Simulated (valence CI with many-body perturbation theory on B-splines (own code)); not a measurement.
# E1 transitions of Fm93+

Method: valence CI with perturbative core correlation (CI+MBPT): five valence electrons over a frozen Dirac-Fock core [He], radial functions for each j: 9 s, 9 p, 8 d, 6 f, 3 g, 1 h, with the one-electron correlation potential Σ1 (screened to all orders), the two-electron term Σ2, the three-electron term Σ3, Breit, model QED; selected single and double excitations, second order for the rest (own B-spline code, finite nucleus).

The last digits are not significant, and no measured levels were compared; by estimate large intervals hold to a few tenths of a per cent, small ones and those within an open d or f shell to about a per cent. Among the levels kept, up to 1500 cm⁻¹ of a level comes from second order outside the variational space, and about a tenth of that is noise between levels of different J, which matters for small intervals.

Lines 201 to 250 of 277 in falling wavelength, among levels below 1825.4 Ry, chosen from the strongest by gf and those to the six lowest levels. Wavelengths and rates use the calculated energies. Electric multipoles are in the length gauge, E1 and E2 with the static RPA response of the core. Weak lines are less certain than strong ones. Lines between different terms over intervals too small for the method are left out, as are lines whose strength nearly cancels. The highest levels of a list are the least certain.

Levels are named by their leading jj configuration (3d3/2^4 stands for four electrons in 3d with j = 3/2), which in mixed levels can hold well under half, so a name can repeat and another be missing. Letters in brackets count levels of one name in rising energy.

```
λ vac (Å)                               Upper                       Lower   A (s⁻¹)  S (a.u.)
   0.6942  (2s^2 2p1/2 2p3/2 3d3/2) J=5/2 [a]  (2s^2 2p1/2 2p3/2^2) J=3/2  1.39e+12  1.38e-06
   0.6941  (2s^2 2p1/2 2p3/2 3d3/2) J=3/2 [a]  (2s^2 2p1/2 2p3/2^2) J=3/2  6.09e+14  4.02e-04
   0.6936  (2s^2 2p1/2 2p3/2 3d3/2) J=1/2 [a]  (2s^2 2p1/2 2p3/2^2) J=3/2  5.77e+14  1.90e-04
   0.6936  (2s^2 2p1/2 2p3/2 3d3/2) J=5/2 [b]  (2s^2 2p1/2 2p3/2^2) J=5/2  5.79e+13  5.72e-05
   0.6933  (2s^2 2p1/2 2p3/2 3d3/2) J=3/2 [b]  (2s^2 2p1/2 2p3/2^2) J=5/2  7.77e+14  5.11e-04
   0.6929  (2s^2 2p1/2 2p3/2 3d3/2) J=5/2 [b]  (2s^2 2p1/2 2p3/2^2) J=3/2  2.57e+14  2.53e-04
   0.6926  (2s^2 2p1/2 2p3/2 3d3/2) J=3/2 [b]  (2s^2 2p1/2 2p3/2^2) J=3/2  3.90e+13  2.56e-05
   0.6920  (2s^2 2p1/2 2p3/2 3d3/2) J=1/2 [b]  (2s^2 2p1/2 2p3/2^2) J=3/2  3.88e+14  1.27e-04
   0.6915          (2s^2 2p1/2^2 4d3/2) J=3/2  (2s^2 2p1/2 2p3/2^2) J=5/2  4.89e+12  3.20e-06
   0.6910  (2s 2p1/2^2 2p3/2 3d3/2) J=3/2 [b]  (2s 2p1/2^2 2p3/2^2) J=5/2  1.27e+14  8.24e-05
   0.6908  (2s 2p1/2^2 2p3/2 3d3/2) J=5/2 [b]  (2s 2p1/2^2 2p3/2^2) J=5/2  1.64e+14  1.60e-04
   0.6869      (2s 2p1/2^2 2p3/2 3d5/2) J=5/2  (2s 2p1/2^2 2p3/2^2) J=3/2  6.79e+14  6.52e-04
   0.6862      (2s 2p1/2^2 2p3/2 3d5/2) J=3/2  (2s 2p1/2^2 2p3/2^2) J=3/2  1.93e+15  1.23e-03
   0.6861      (2s 2p1/2^2 2p3/2 3d5/2) J=3/2  (2s 2p1/2^2 2p3/2^2) J=1/2  1.78e+15  1.13e-03
   0.6849          (2s^2 2p1/2^2 4d5/2) J=5/2  (2s^2 2p1/2 2p3/2^2) J=5/2  3.62e+12  3.44e-06
   0.6842          (2s^2 2p1/2^2 4d5/2) J=5/2  (2s^2 2p1/2 2p3/2^2) J=3/2  3.70e+12  3.51e-06
   0.6838  (2s 2p1/2^2 2p3/2 3p3/2) J=3/2 [a]  (2s^2 2p1/2 2p3/2^2) J=1/2  1.81e+12  1.14e-06
   0.6826  (2s^2 2p1/2 2p3/2 3d5/2) J=3/2 [a]  (2s^2 2p1/2 2p3/2^2) J=1/2  1.32e+14  8.26e-05
   0.6823  (2s 2p1/2^2 2p3/2 3p3/2) J=1/2 [a]  (2s^2 2p1/2 2p3/2^2) J=1/2  9.05e+12  2.84e-06
   0.6812      (2s 2p1/2^2 2p3/2 3p3/2) J=7/2  (2s^2 2p1/2 2p3/2^2) J=5/2  1.44e+12  1.79e-06
   0.6810  (2s^2 2p1/2 2p3/2 3d5/2) J=3/2 [b]  (2s^2 2p1/2 2p3/2^2) J=1/2  5.03e+15  3.14e-03
   0.6809      (2s^2 2p1/2 2p3/2 3d5/2) J=1/2  (2s^2 2p1/2 2p3/2^2) J=1/2  5.12e+15  1.59e-03
   0.6805      (2s 2p1/2^2 2p3/2 3d5/2) J=5/2  (2s 2p1/2^2 2p3/2^2) J=5/2  3.89e+15  3.63e-03
   0.6804          (2s^2 2p1/2^2 3d5/2) J=5/2  (2s^2 2p1/2^2 2p3/2) J=3/2  5.16e+15  4.81e-03
   0.6803      (2s 2p1/2^2 2p3/2 3d5/2) J=7/2  (2s 2p1/2^2 2p3/2^2) J=5/2  6.92e+15  8.61e-03
   0.6803  (2s 2p1/2^2 2p3/2 3p3/2) J=3/2 [a]  (2s^2 2p1/2 2p3/2^2) J=5/2  4.30e+13  2.67e-05
   0.6798  (2s^2 2p1/2 2p3/2 3d5/2) J=7/2 [a]  (2s^2 2p1/2 2p3/2^2) J=5/2  1.53e+14  1.90e-04
   0.6798      (2s 2p1/2^2 2p3/2 3d5/2) J=3/2  (2s 2p1/2^2 2p3/2^2) J=5/2  7.17e+14  4.45e-04
   0.6797  (2s 2p1/2^2 2p3/2 3p3/2) J=3/2 [a]  (2s^2 2p1/2 2p3/2^2) J=3/2  2.73e+14  1.69e-04
   0.6794  (2s 2p1/2^2 2p3/2 3p3/2) J=5/2 [a]  (2s^2 2p1/2 2p3/2^2) J=5/2  1.89e+14  1.76e-04
   0.6792  (2s^2 2p1/2 2p3/2 3d5/2) J=3/2 [a]  (2s^2 2p1/2 2p3/2^2) J=5/2  2.23e+14  1.38e-04
   0.6792  (2s^2 2p1/2 2p3/2 3d5/2) J=5/2 [a]  (2s^2 2p1/2 2p3/2^2) J=5/2  2.34e+15  2.17e-03
   0.6787  (2s 2p1/2^2 2p3/2 3p3/2) J=5/2 [a]  (2s^2 2p1/2 2p3/2^2) J=3/2  1.25e+15  1.16e-03
   0.6785  (2s^2 2p1/2 2p3/2 3d5/2) J=3/2 [a]  (2s^2 2p1/2 2p3/2^2) J=3/2  3.12e+15  1.92e-03
   0.6785  (2s^2 2p1/2 2p3/2 3d5/2) J=5/2 [a]  (2s^2 2p1/2 2p3/2^2) J=3/2  1.80e+15  1.67e-03
   0.6783  (2s^2 2p1/2 2p3/2 3d5/2) J=5/2 [b]  (2s^2 2p1/2 2p3/2^2) J=5/2  1.49e+15  1.38e-03
   0.6782  (2s 2p1/2^2 2p3/2 3p3/2) J=1/2 [a]  (2s^2 2p1/2 2p3/2^2) J=3/2  9.66e+10  2.97e-08
   0.6782  (2s^2 2p1/2 2p3/2 3d5/2) J=7/2 [b]  (2s^2 2p1/2 2p3/2^2) J=5/2  8.22e+15  1.01e-02
   0.6777  (2s^2 2p1/2 2p3/2 3d5/2) J=5/2 [b]  (2s^2 2p1/2 2p3/2^2) J=3/2  4.99e+15  4.60e-03
   0.6776  (2s 2p1/2^2 2p3/2 3p3/2) J=3/2 [b]  (2s^2 2p1/2 2p3/2^2) J=1/2  1.44e+13  8.84e-06
   0.6776  (2s^2 2p1/2 2p3/2 3d5/2) J=3/2 [b]  (2s^2 2p1/2 2p3/2^2) J=5/2  5.58e+14  3.42e-04
   0.6773  (2s 2p1/2^2 2p3/2 3p3/2) J=1/2 [b]  (2s^2 2p1/2 2p3/2^2) J=1/2  1.42e+14  4.35e-05
   0.6769  (2s^2 2p1/2 2p3/2 3d5/2) J=3/2 [b]  (2s^2 2p1/2 2p3/2^2) J=3/2  1.97e+12  1.21e-06
   0.6768      (2s^2 2p1/2 2p3/2 3d5/2) J=1/2  (2s^2 2p1/2 2p3/2^2) J=3/2  4.83e+14  1.48e-04
   0.6753  (2s 2p1/2^2 2p3/2 3p3/2) J=5/2 [b]  (2s^2 2p1/2 2p3/2^2) J=5/2  3.09e+13  2.82e-05
   0.6746  (2s 2p1/2^2 2p3/2 3p3/2) J=5/2 [b]  (2s^2 2p1/2 2p3/2^2) J=3/2  1.01e+14  9.19e-05
   0.6743  (2s 2p1/2^2 2p3/2 3p3/2) J=3/2 [b]  (2s^2 2p1/2 2p3/2^2) J=5/2  9.35e+12  5.66e-06
   0.6736  (2s 2p1/2^2 2p3/2 3p3/2) J=3/2 [b]  (2s^2 2p1/2 2p3/2^2) J=3/2  2.49e+13  1.50e-05
   0.6733  (2s 2p1/2^2 2p3/2 3p3/2) J=1/2 [b]  (2s^2 2p1/2 2p3/2^2) J=3/2  1.40e+13  4.23e-06
   0.5692     (2s^2 2p1/2 2p3/2 3s) J=3/2 [a]  (2s^2 2p1/2^2 2p3/2) J=3/2  8.90e+13  3.24e-05
```

Run time: the calculation behind this took 2.7 min of wall time on one thread of Arm Neoverse V1. The host was shared with other jobs, which can slow a run.
